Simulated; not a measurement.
Results of a calculation; reference values are marked as such.
All-electron atom: Db+ in [Rn] 5f13 6d3 7s2 (not the ground configuration).

Code: a radial shooting solver on a logarithmic mesh with Libxc functionals. Model: scalar-relativistic Kohn-Sham, PBE, spin-polarised, spherical densities, finite nucleus; open shells are filled with parallel spins first (spin-orbit coupling, left out, can overturn this in heavy ions); Fermi nuclear charge, rms radius 5.96 fm (estimated from 0.836 A^(1/3) + 0.57 fm).

Energy parts (hartree):
part                        energy
total                  -39447.1639
kinetic                 49649.6058
electron-nucleus      -102786.9499
Hartree                 14292.8256
exchange-correlation     -602.6453

Orbitals (lengths in bohr, moments of r in powers of bohr):
orbital,occ.,eigenvalue (hartree),<1/r>
1s up,1,-5940.313,159.7
1s down,1,-5940.313,159.7
2s up,1,-1172.856,37.73
2s down,1,-1172.854,37.73
2p up,3,-919.4206,28.72
2p down,3,-919.4181,28.72
3s up,1,-308.7258,13.66
3s down,1,-308.7180,13.66
3p up,3,-240.3592,11.20
3p down,3,-240.3507,11.20
3d up,5,-192.9305,10.19
3d down,5,-192.9227,10.19
4s up,1,-85.08297,5.990
4s down,1,-85.07658,5.990
4p up,3,-62.88549,5.039
4p down,3,-62.88016,5.039
4d up,5,-44.80827,4.532
4d down,5,-44.80206,4.532
4f up,7,-27.13525,4.187
4f down,7,-27.12656,4.187
5s up,1,-20.83713,2.804
5s down,1,-20.81257,2.805
5p up,3,-13.60255,2.348
5p down,3,-13.57397,2.348
5d up,5,-7.23998,1.988
5d down,5,-7.20921,1.989
5f up,7,-1.40527,1.488
5f down,6,-1.36755,1.493
6s up,1,-3.57756,1.220
6s down,1,-3.53328,1.224
6p up,3,-1.81074,0.9373
6p down,3,-1.74987,0.9434
6d up,3,-0.46541,0.5937
6d down,0,-0.39621,0.5841
7s up,1,-0.53542,0.4510
7s down,1,-0.47893,0.4361

The highest occupied level is 6d up at -12.665 eV. Spin moment in Bohr magnetons: 4. The density falls to 0.001 e/bohr^3 at r = 4.47 bohr. The spin density at the nucleus is -7.78 e/bohr^3 (1s -0.02, 2s -5.22, 3s -8.75, 4s 11.66, 5s -25.83, 6s -51.29, 7s 71.68). The electron density at the nucleus is 2.137e+07 e/bohr^3 (large components only).

Cost: the calculation behind this took 0.45 s of wall time on one thread of Intel Xeon Platinum 8488C. The host was shared with other jobs.
